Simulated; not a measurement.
Se IV, 31 electrons, occupied as [Ar] 3d9 4s2 4p1 4f1 (not the ground configuration). Method: Dirac Kohn-Sham, exchange-only PBE, spin-unpolarised, spherical densities, finite nucleus; open shells fill j = l - 1/2 first; Fermi nuclear charge, rms radius 4.14 fm; computed with a radial shooting solver on a logarithmic mesh with Libxc functionals.

Radial electron density D(r) = 4 pi r^2 rho(r):

r (bohr),D(r) (e/bohr)
0.007247,12.16
0.00837,14.90
0.009666,18.04
0.01116,21.54
0.01289,25.34
0.01501,29.50
0.01733,33.36
0.02002,36.88
0.02312,39.73
0.0267,41.60
0.03083,42.27
0.03561,41.65
0.04113,39.95
0.0475,37.66
0.05485,35.53
0.06335,34.47
0.07375,35.29
0.08517,38.13
0.09836,42.40
0.1136,46.76
0.1312,49.43
0.1515,48.92
0.175,44.79
0.2021,38.15
0.2334,31.32
0.2695,26.82
0.3138,26.10
0.3624,28.48
0.4185,31.38
0.4833,32.16
0.5582,29.50
0.6446,23.93
0.7444,17.26
0.8597,11.36
0.9929,7.245
1.147,4.902
1.324,3.688
1.542,2.868
1.78,2.141
2.056,1.438
2.375,0.8817
2.743,0.5398
3.167,0.3762
3.658,0.3047
4.224,0.2528
4.879,0.1901
5.634,0.1218
6.559,0.06134
7.575,0.02480
8.748,0.007377
10.1,0.001532
11.67,0.0002120

D(r) has 3 maxima, at r = 0.0308, 0.139, 0.468 bohr, and minima at 0.0649, 0.299 bohr, inside which lie 2.10, 11.01 electrons.

Cost: the calculation behind this took 0.1 s on one thread (processor not recorded).
